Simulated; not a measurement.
Values are calculated unless marked as measured or tabulated.
All-electron atom: Pu9+ in [Xe] 4f14 5d10 6s1 6p6 (not the ground configuration). Code: a radial shooting solver on a logarithmic mesh with Libxc functionals. Model: scalar-relativistic Kohn-Sham, r2SCAN, spin-polarised, spherical densities, finite nucleus; open shells are filled with parallel spins first (spin-orbit coupling, left out, can overturn this in heavy ions); meta-GGA in the generalised Kohn-Sham scheme; Fermi nuclear charge, rms radius 5.8948 fm.

Normalised radial functions P(r) = r R(r), r in bohr:

r           5p up  5d down  6p down
0.00169    0.0137   0.0001   0.0067
0.002254   0.0215   0.0003   0.0106
0.002982   0.0333   0.0005   0.0164
0.003977   0.0517   0.0012   0.0255
0.005305   0.0794   0.0025   0.0391
0.007075   0.1196   0.0052   0.0590
0.009437   0.1755   0.0108   0.0865
0.01259    0.2473   0.0220   0.1219
0.01679    0.3289   0.0439   0.1620
0.02239    0.4000   0.0839   0.1969
0.02986    0.4212   0.1522   0.2069
0.03983    0.3361   0.2558   0.1643
0.0527     0.1088   0.3830   0.0516
0.07029   -0.2440   0.4978  -0.1224
0.09375   -0.5441   0.5031  -0.2680
0.125     -0.5055   0.2856  -0.2425
0.1668     0.0146  -0.1691   0.0211
0.2224     0.6772  -0.6337   0.3402
0.2967     0.7619  -0.6900   0.3405
0.3957    -0.0438  -0.1133  -0.1067
0.5278    -1.0880   0.7693  -0.5551
0.7039    -1.4283   1.2889  -0.3919
0.9388    -0.9644   1.1207   0.3525
1.242     -0.3838   0.6099   0.9522
1.657     -0.0825   0.2002   0.9162
2.21      -0.0085   0.0364   0.4563
2.947     -0.0003   0.0029   0.1130
3.931     0.0000   0.0001   0.0121

5p up: eigenvalue -370.05 eV, 3 radial nodes at r = 0.0580, 0.166, 0.391 bohr, <r> = 0.713 bohr, 90 % of the charge inside 1.01 bohr. 5d down: eigenvalue -247.41 eV, 2 radial nodes at r = 0.152, 0.411 bohr, <r> = 0.815 bohr, 90 % of the charge inside 1.17 bohr. 6p down: eigenvalue -136.77 eV, 4 radial nodes at r = 0.0578, 0.164, 0.374, 0.829 bohr, <r> = 1.47 bohr, 90 % of the charge inside 2.05 bohr.

Run time: the calculation behind this took 0.2 s of wall time on one thread (processor not recorded).
